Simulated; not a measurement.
Program: an electronic-structure code.

Input:

```yaml
crystal:
  lattice:
    - [7.67918, 0.0, 0.0]
    - [0.0, 15.358359, 0.0]
    - [0.0, 0.0, 20.219735]
  atoms:
    - { symbol: H, position: [0.409392, 0.0, 0.0494566] }
    - { symbol: H, position: [0.090608, 0.0, 0.0494566] }
    - { symbol: H, position: [0.909392, 0.0, 0.0494566] }
    - { symbol: H, position: [0.590608, 0.0, 0.0494566] }
    - { symbol: H, position: [0.409392, 0.25, 0.0494566] }
    - { symbol: H, position: [0.090608, 0.25, 0.0494566] }
    - { symbol: H, position: [0.909392, 0.25, 0.0494566] }
    - { symbol: H, position: [0.590608, 0.25, 0.0494566] }
    - { symbol: H, position: [0.409392, 0.5, 0.0494566] }
    - { symbol: H, position: [0.090608, 0.5, 0.0494566] }
    - { symbol: H, position: [0.909392, 0.5, 0.0494566] }
    - { symbol: H, position: [0.590608, 0.5, 0.0494566] }
    - { symbol: H, position: [0.409392, 0.75, 0.0494566] }
    - { symbol: H, position: [0.090608, 0.75, 0.0494566] }
    - { symbol: H, position: [0.909392, 0.75, 0.0494566] }
    - { symbol: H, position: [0.590608, 0.75, 0.0494566] }
    - { symbol: Si, position: [0.25, 0.0, 0.0922613] }
    - { symbol: Si, position: [0.75, 0.0, 0.0922613] }
    - { symbol: Si, position: [0.25, 0.25, 0.0922613] }
    - { symbol: Si, position: [0.75, 0.25, 0.0922613] }
    - { symbol: Si, position: [0.25, 0.5, 0.0922613] }
    - { symbol: Si, position: [0.75, 0.5, 0.0922613] }
    - { symbol: Si, position: [0.25, 0.75, 0.0922613] }
    - { symbol: Si, position: [0.75, 0.75, 0.0922613] }
    - { symbol: Si, position: [0.24999395, 0.12487728, 0.15542531] }
    - { symbol: Si, position: [0.75001746, 0.12508425, 0.15514172] }
    - { symbol: Si, position: [0.24999785, 0.37475387, 0.16011269] }
    - { symbol: Si, position: [0.75000913, 0.37498702, 0.16019112] }
    - { symbol: Si, position: [0.24988927, 0.62497381, 0.15498652] }
    - { symbol: Si, position: [0.74991212, 0.62496288, 0.15530227] }
    - { symbol: Si, position: [0.24999035, 0.8750669, 0.15994476] }
    - { symbol: Si, position: [0.75000869, 0.87521228, 0.16070585] }
    - { symbol: Si, position: [-0.00020596, 0.12384816, 0.2189135] }
    - { symbol: Si, position: [0.50021547, 0.12385158, 0.21889779] }
    - { symbol: Si, position: [0.00018745, 0.37179086, 0.22822057] }
    - { symbol: Si, position: [0.49982272, 0.37178072, 0.22820478] }
    - { symbol: Si, position: [0.0001913, 0.62484738, 0.21881693] }
    - { symbol: Si, position: [0.499591, 0.62485599, 0.21879233] }
    - { symbol: Si, position: [0.0012117, 0.87851503, 0.22831036] }
    - { symbol: Si, position: [0.49878968, 0.87852426, 0.22829074] }
    - { symbol: Si, position: [0.0100499, 0.00691615, 0.29200321] }
    - { symbol: Si, position: [0.48995319, 0.0069211, 0.29198957] }
    - { symbol: Si, position: [0.0012879, 0.24224064, 0.29075971] }
    - { symbol: Si, position: [0.49872706, 0.24223529, 0.29074877] }
    - { symbol: Si, position: [0.00582085, 0.50292162, 0.28870787] }
    - { symbol: Si, position: [0.49428095, 0.50294017, 0.28867878] }
    - { symbol: Si, position: [0.00610005, 0.74701539, 0.28836826] }
    - { symbol: Si, position: [0.49399061, 0.74700485, 0.28834587] }
    - { symbol: Si, position: [0.25001095, 0.04274706, 0.35782382] }
    - { symbol: Si, position: [0.74999011, 0.04390457, 0.34619213] }
    - { symbol: Si, position: [0.25001063, 0.19760652, 0.34881604] }
    - { symbol: Si, position: [0.75000042, 0.20127567, 0.3475277] }
    - { symbol: Si, position: [0.25006804, 0.54702578, 0.34806466] }
    - { symbol: Si, position: [0.75004353, 0.54799242, 0.33817337] }
    - { symbol: Si, position: [0.25006312, 0.7024276, 0.34767059] }
    - { symbol: Si, position: [0.75004871, 0.70238058, 0.33791121] }
    - { symbol: Cl, position: [0.74993604, -0.00010116, 0.44303265] }
    - { symbol: Cl, position: [0.25006176, 0.25558401, 0.44145854] }
    - { symbol: Cl, position: [0.74996561, 0.24567293, 0.44393207] }
    - { symbol: Cl, position: [0.24988743, 0.50382933, 0.44468977] }
    - { symbol: Cl, position: [0.7496887, 0.52475268, 0.4462322] }
    - { symbol: Cl, position: [0.25001505, 0.74640605, 0.44423318] }
    - { symbol: Cl, position: [0.74986993, 0.72640533, 0.44594233] }
    - { symbol: H, position: [0.74994125, 0.62568076, 0.45637264] }
basis:
  ecutwfc: 420.0
kpoints:
  mp_grid: { grid: [2, 1, 1] }
hamiltonian:
  xc: lda
  pseudopotentials: { kind: paw, paw: { folder: soft_1 } }
scf:
  occupations: { method: fermi_dirac, width: 0.05 }
  lower_state_search: "off"
neb:
  images: 5
  f_tol: 0.05
  initial_path: idpp
  max_iterations: 31
  spring: 1.0
  constraints:
    - { sites: [0, 1, 2, 3, 4, 5, 6, 7, 8, 9, 10, 11, 12, 13, 14, 15, 16, 17, 18, 19, 20, 21, 22, 23] }
  final_atoms:
    - { symbol: H, position: [0.40939201, 0.0, 0.04945663] }
    - { symbol: H, position: [0.09060797, 0.0, 0.04945663] }
    - { symbol: H, position: [0.90939198, 0.0, 0.04945663] }
    - { symbol: H, position: [0.59060795, 0.0, 0.04945663] }
    - { symbol: H, position: [0.40939201, 0.25, 0.04945663] }
    - { symbol: H, position: [0.09060797, 0.25, 0.04945663] }
    - { symbol: H, position: [0.90939198, 0.25, 0.04945663] }
    - { symbol: H, position: [0.59060795, 0.25, 0.04945663] }
    - { symbol: H, position: [0.40939201, 0.50000001, 0.04945663] }
    - { symbol: H, position: [0.09060797, 0.50000001, 0.04945663] }
    - { symbol: H, position: [0.90939198, 0.50000001, 0.04945663] }
    - { symbol: H, position: [0.59060795, 0.50000001, 0.04945663] }
    - { symbol: H, position: [0.40939201, 0.75000001, 0.04945663] }
    - { symbol: H, position: [0.09060797, 0.75000001, 0.04945663] }
    - { symbol: H, position: [0.90939198, 0.75000001, 0.04945663] }
    - { symbol: H, position: [0.59060795, 0.75000001, 0.04945663] }
    - { symbol: Si, position: [0.24999999, 0.0, 0.09226135] }
    - { symbol: Si, position: [0.74999997, 0.0, 0.09226135] }
    - { symbol: Si, position: [0.24999999, 0.25, 0.09226135] }
    - { symbol: Si, position: [0.74999997, 0.25, 0.09226135] }
    - { symbol: Si, position: [0.24999999, 0.50000001, 0.09226135] }
    - { symbol: Si, position: [0.74999997, 0.50000001, 0.09226135] }
    - { symbol: Si, position: [0.24999999, 0.75000001, 0.09226135] }
    - { symbol: Si, position: [0.74999997, 0.75000001, 0.09226135] }
    - { symbol: Si, position: [0.24999797, 0.1248859, 0.15538844] }
    - { symbol: Si, position: [0.75000008, 0.12501651, 0.15511467] }
    - { symbol: Si, position: [0.24999884, 0.37495107, 0.16021321] }
    - { symbol: Si, position: [0.74999881, 0.37471436, 0.15986854] }
    - { symbol: Si, position: [0.24998898, 0.62499074, 0.15515689] }
    - { symbol: Si, position: [0.74996701, 0.62498983, 0.15494981] }
    - { symbol: Si, position: [0.24999828, 0.87483679, 0.16033855] }
    - { symbol: Si, position: [0.74999943, 0.87551218, 0.16074954] }
    - { symbol: Si, position: [-0.00030006, 0.12361967, 0.21883614] }
    - { symbol: Si, position: [0.50029838, 0.12361818, 0.21883455] }
    - { symbol: Si, position: [-0.00054819, 0.37151578, 0.22799594] }
    - { symbol: Si, position: [0.50054625, 0.37151364, 0.22799708] }
    - { symbol: Si, position: [-0.00014204, 0.62495404, 0.2188041] }
    - { symbol: Si, position: [0.50009368, 0.624951, 0.218824] }
    - { symbol: Si, position: [0.00070177, 0.8789589, 0.22870501] }
    - { symbol: Si, position: [0.49929655, 0.87896043, 0.22870518] }
    - { symbol: Si, position: [0.01077991, 0.00743837, 0.29258579] }
    - { symbol: Si, position: [0.4892203, 0.00743945, 0.29258606] }
    - { symbol: Si, position: [0.00090412, 0.2421092, 0.29051238] }
    - { symbol: Si, position: [0.49909725, 0.24210595, 0.29051101] }
    - { symbol: Si, position: [-0.00585198, 0.50266498, 0.2883255] }
    - { symbol: Si, position: [0.50587329, 0.50265154, 0.28834451] }
    - { symbol: Si, position: [-0.00524678, 0.74706787, 0.28853814] }
    - { symbol: Si, position: [0.50527316, 0.74707802, 0.28855223] }
    - { symbol: Si, position: [0.24999941, 0.04271433, 0.35981184] }
    - { symbol: Si, position: [0.75000104, 0.04417369, 0.34634974] }
    - { symbol: Si, position: [0.25000037, 0.19796809, 0.34850874] }
    - { symbol: Si, position: [0.75000087, 0.20138106, 0.34760557] }
    - { symbol: Si, position: [0.25000558, 0.54656191, 0.33840286] }
    - { symbol: Si, position: [0.75002035, 0.54699222, 0.34781876] }
    - { symbol: Si, position: [0.25001121, 0.70109471, 0.33826965] }
    - { symbol: Si, position: [0.75001999, 0.70261206, 0.34773696] }
    - { symbol: Cl, position: [0.74999868, 0.00230605, 0.44356153] }
    - { symbol: Cl, position: [0.25000343, 0.26055169, 0.43982168] }
    - { symbol: Cl, position: [0.7499957, 0.24498769, 0.44403477] }
    - { symbol: Cl, position: [0.24986584, 0.52202608, 0.44598479] }
    - { symbol: Cl, position: [0.75001264, 0.50312198, 0.44428885] }
    - { symbol: Cl, position: [0.24989916, 0.7235714, 0.44661298] }
    - { symbol: Cl, position: [0.75000725, 0.74605893, 0.44437647] }
    - { symbol: H, position: [1.24988479, 0.62305351, 0.4566623] }
  order_check: true
```

Run as:

```bash
$ dft run input.yaml --threads 4 --pin off --max-ram 10240MiB --backend cpu --events-out ev --progress --plain --runs-dir out
```

Q: What happens?

A: The input was rejected before any iteration.

```
Error: 8 input errors — fix all and re-run
  1. invalid value for `neb.final_atoms`: atom 16 component z is constrained but differs between the endpoints (Δ = 1.011e-6 Å) — what is held must be identical in both
  2. invalid value for `neb.final_atoms`: atom 17 component z is constrained but differs between the endpoints (Δ = 1.011e-6 Å) — what is held must be identical in both
  3. invalid value for `neb.final_atoms`: atom 18 component z is constrained but differs between the endpoints (Δ = 1.011e-6 Å) — what is held must be identical in both
  4. invalid value for `neb.final_atoms`: atom 19 component z is constrained but differs between the endpoints (Δ = 1.011e-6 Å) — what is held must be identical in both
  5. invalid value for `neb.final_atoms`: atom 20 component z is constrained but differs between the endpoints (Δ = 1.011e-6 Å) — what is held must be identical in both
  6. invalid value for `neb.final_atoms`: atom 21 component z is constrained but differs between the endpoints (Δ = 1.011e-6 Å) — what is held must be identical in both
  7. invalid value for `neb.final_atoms`: atom 22 component z is constrained but differs between the endpoints (Δ = 1.011e-6 Å) — what is held must be identical in both
  8. invalid value for `neb.final_atoms`: atom 23 component z is constrained but differs between the endpoints (Δ = 1.011e-6 Å) — what is held must be identical in both
```
